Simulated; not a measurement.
The numbers below are computed, except where a source is named.
All-electron atom: the iron ion Fe3+ in [Ar] 3d5.

Level of theory: Dirac Kohn-Sham, PBEsol, spin-unpolarised, spherical densities, point nucleus; open shells fill j = l - 1/2 first (a radial shooting solver on a logarithmic mesh with Libxc functionals).

Energy parts (hartree):
total: -1269.13139
kinetic: 1286.74478
electron-nucleus: -3007.49336
Hartree: 505.01646
exchange-correlation: -53.39927

Orbitals (lengths in bohr, moments of r in powers of bohr; r(max) is where P^2 peaks):
orbital	occ.	eigenvalue (hartree)	<r^4>	<r>	r(max)	small-component weight
1s1/2	2	-258.2754	0.00005446	0.05849	0.03829	8.73e-03
2s1/2	2	-31.47972	0.01239	0.2670	0.2226	1.60e-03
2p1/2	2	-27.34487	0.009205	0.2336	0.1782	1.59e-03
2p3/2	4	-26.88697	0.009613	0.2366	0.1807	1.56e-03
3s1/2	2	-4.80664	0.8970	0.8050	0.6994	3.54e-04
3p1/2	2	-3.59384	1.182	0.8397	0.7057	3.16e-04
3p3/2	4	-3.53572	1.231	0.8485	0.7129	3.11e-04
3d3/2	4	-1.58905	3.359	0.9863	0.6931	2.16e-04
3d5/2	1	-1.58251	3.405	0.9898	0.6954	2.15e-04

The highest occupied level is 3d5/2 at -43.062 eV. For comparison, the ionisation energy in NIST's Atomic Spectra Database is 54.91 eV (measured). In exact Kohn-Sham theory the highest level is minus the ionisation energy, but local and semilocal functionals leave it too shallow, through self-interaction and a potential that decays too fast; potentials with the right tail come closer. Summed over all electrons, <r^2> = 13.25 bohr^2, which gives a Langevin (diamagnetic) susceptibility term of -10.5 x 10^-6 cm^3/mol.

Beside tabulated values, note that spin-unpolarised runs miss the spin-polarisation part of the exchange energy of open shells.

Cost: the run behind this took 0.08 s of wall time on one thread (processor not recorded).
